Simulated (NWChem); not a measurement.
System: C₂HCl₂ cation

NWChem input:

```
start job
memory heap 200 mb stack 900 mb global 1100 mb
charge 1
geometry units angstroms
  Cl     2.121561    -0.135656     0.015631
  C      0.614487     0.229196     0.007993
  C     -0.607417     0.621612     0.002784
  Cl    -2.102770    -0.201326    -0.019711
  H     -0.745205     1.714599     0.015089
end
basis spherical
  * library def2-svp
end
dft
  xc pbe0
  iterations 150
end
driver
  maxiter 120
end
task dft optimize
task dft freq
```

NWChem printed, in part:

```
             Northwest Computational Chemistry Package (NWChem) 7.3.0
             --------------------------------------------------------

 CS  symmetry detected

                             Geometry "geometry" -> ""
                             -------------------------

 Output coordinates in angstroms (scale by  1.889725989 to convert to a.u.)

  No.       Tag          Charge          X              Y              Z
 ---- ---------------- ---------- -------------- -------------- --------------
    1 Cl                  17.0000    -0.16306468    -2.12945534     0.00000000
    2 C                    6.0000     0.20478080    -0.62308983     0.00000000
    3 C                    6.0000     0.59962841     0.59804169     0.00000000
    4 Cl                  17.0000    -0.22043072     2.09514442     0.00000000
    5 H                    1.0000     1.69296659     0.73357435     0.00000000

 Effective nuclear repulsion energy (a.u.)     167.0736357564

      Symmetry information
      --------------------

 Group name             Cs
 Group number              2
 Group order               2
 No. of unique centers     5

                                Z-matrix (autoz)
                                --------

 Units are Angstrom for bonds and degrees for angles

      Type          Name      I     J     K     L     M      Value
      ----------- --------  ----- ----- ----- ----- ----- ----------
    1 Stretch                  1     2                       1.55063
    2 Stretch                  2     3                       1.28338
    3 Stretch                  3     4                       1.70699
    4 Stretch                  3     5                       1.10171
    5 Bend                     1     3     4               135.66501
    6 Bend                     1     3     5               112.68911
    7 Bend                     2     3     4               133.36926
    8 Bend                     2     3     5               114.98486
    9 Bend                     4     3     5               111.64588
   10 Torsion                  2     3     4     5         180.00000
   11 Torsion                  2     3     5     4         180.00000
   12 Torsion                  1     2     4     3         180.00000
   13 Torsion                  1     2     5     3         180.00000

                           NWChem Geometry Optimization
                           ----------------------------

 maximum gradient threshold         (gmax) =   0.000450
 rms gradient threshold             (grms) =   0.000300
 maximum cartesian step threshold   (xmax) =   0.001800
 rms cartesian step threshold       (xrms) =   0.001200
 fixed trust radius                (trust) =   0.300000
 source of zmatrix                         =   autoz

          -------------------
          Energy Minimization
          -------------------

 Using diagonal initial Hessian
 Scaling for Hessian diagonals: bonds = 1.00  angles = 0.25  torsions = 0.10

          --------
          Step   0

                                 NWChem DFT Module
                                 -----------------

 Summary of "ao basis" -> "ao basis" (spherical)
 ------------------------------------------------------------------------------
       Tag                 Description            Shells   Functions and Types
 ---------------- ------------------------------  ------  ---------------------
 Cl                         def2-svp                 8       18   4s3p1d
 C                          def2-svp                 6       14   3s2p1d
 H                          def2-svp                 3        5   2s1p

      Symmetry analysis of basis
      --------------------------

        a'         50
        a"         19

            General Information
            -------------------
          SCF calculation type: DFT
          Wavefunction type:  closed shell.
          No. of atoms     :     5
          No. of electrons :    46
           Alpha electrons :    23
            Beta electrons :    23
          Charge           :     1
          Spin multiplicity:     1
          Use of symmetry is: on ; symmetry adaption is: on
          Maximum number of iterations: 150
          AO basis - number of functions:    69
                     number of shells:    31
          Convergence on energy requested:  1.00D-06
          Convergence on density requested:  1.00D-05
          Convergence on gradient requested:  5.00D-04

[...]

      ----------------------
      Optimization converged
      ----------------------

  Step       Energy      Delta E   Gmax     Grms     Xrms     Xmax
  ---- ---------------- -------- -------- -------- -------- --------
@    8    -996.04034651 -9.3D-08  0.00004  0.00001  0.00029  0.00072
                                     ok       ok       ok       ok

                                Z-matrix (autoz)
                                --------

 Units are Angstrom for bonds and degrees for angles

      Type          Name      I     J     K     L     M      Value     Gradient
      ----------- --------  ----- ----- ----- ----- ----- ---------- ----------
    1 Stretch                  1     2                       1.56053    0.00000
    2 Stretch                  2     3                       1.29936    0.00004
    3 Stretch                  3     4                       1.68945   -0.00001
    4 Stretch                  3     5                       1.10761   -0.00000
    5 Bend                     1     3     4               124.39201   -0.00000
    6 Bend                     1     3     5               116.15257    0.00000
    7 Bend                     2     3     4               123.93889   -0.00000
    8 Bend                     2     3     5               116.60570    0.00000
    9 Bend                     4     3     5               119.45542    0.00000
   10 Torsion                  2     3     4     5         180.00000    0.00000
   11 Torsion                  2     3     5     4         180.00000    0.00000
   12 Torsion                  1     2     4     3         180.00000    0.00000
   13 Torsion                  1     2     5     3         180.00000    0.00000

                         Geometry "geometry" -> "geometry"
                         ---------------------------------

 Output coordinates in angstroms (scale by  1.889725989 to convert to a.u.)

  No.       Tag          Charge          X              Y              Z
 ---- ---------------- ---------- -------------- -------------- --------------
    1 Cl                  17.0000    -0.26044394    -2.08011964     0.00000000
    2 C                    6.0000     0.24229819    -0.60278565     0.00000000
    3 C                    6.0000     0.67868435     0.62110433     0.00000000
    4 Cl                  17.0000    -0.32474443     1.98027951     0.00000000
    5 H                    1.0000     1.77808623     0.75573675     0.00000000

 Effective nuclear repulsion energy (a.u.)     168.8300037625

      Symmetry information
      --------------------

 Group name             Cs
 Group number              2
 Group order               2
 No. of unique centers     5

                Final and change from initial internal coordinates
                --------------------------------------------------

                                Z-matrix (autoz)
                                --------

 Units are Angstrom for bonds and degrees for angles

[...]

 Rotational Constants
 --------------------
 A=   1.134173 cm-1  (  1.631786 K)
 B=   0.056581 cm-1  (  0.081406 K)
 C=   0.053893 cm-1  (  0.077538 K)

 Temperature                      =   298.15K
 frequency scaling parameter      =   1.0000

 Zero-Point correction to Energy  =   13.390 kcal/mol  (  0.021338 au)
 Thermal correction to Energy     =   16.249 kcal/mol  (  0.025894 au)
 Thermal correction to Enthalpy   =   16.841 kcal/mol  (  0.026838 au)

 Total Entropy                    =   71.957 cal/mol-K
   - Translational                =   39.546 cal/mol-K (mol. weight =  94.9455)
   - Rotational                   =   25.637 cal/mol-K (symmetry #  =        1)
   - Vibrational                  =    6.775 cal/mol-K

 Cv (constant volume heat capacity) =   13.158 cal/mol-K
   - Translational                  =    2.979 cal/mol-K
   - Rotational                     =    2.979 cal/mol-K
   - Vibrational                    =    7.199 cal/mol-K

[normal modes left out]

 ----------------------------------------------------------------------------
 Normal Eigenvalue ||           Projected Infra Red Intensities
  Mode   [cm**-1]  || [atomic units] [(debye/angs)**2] [(KM/mol)] [arbitrary]
 ------ ---------- || -------------- ----------------- ---------- -----------
    1       -0.000 ||    0.009971           0.230         9.721       3.327
    2       -0.000 ||    0.001707           0.039         1.664       0.570
    3       -0.000 ||    0.010623           0.245        10.356       3.544
    4       -0.000 ||    0.000063           0.001         0.061       0.021
    5        0.000 ||    0.003911           0.090         3.813       1.305
    6        0.000 ||    0.015096           0.348        14.716       5.036
    7       85.542 ||    0.002363           0.055         2.303       0.788
    8      264.038 ||    0.006781           0.156         6.611       2.262
    9      494.454 ||    0.001508           0.035         1.470       0.503
   10      728.596 ||    0.027206           0.628        26.521       9.077
   11      737.556 ||    0.004447           0.103         4.335       1.484
   12      939.690 ||    0.093045           2.147        90.705      31.043
   13     1148.999 ||    0.007989           0.184         7.788       2.665
   14     1879.864 ||    0.103754           2.394       101.145      34.616
   15     3091.939 ||    0.161134           3.717       157.082      53.759
 ----------------------------------------------------------------------------
```

Level: PBE0/def2-SVP.
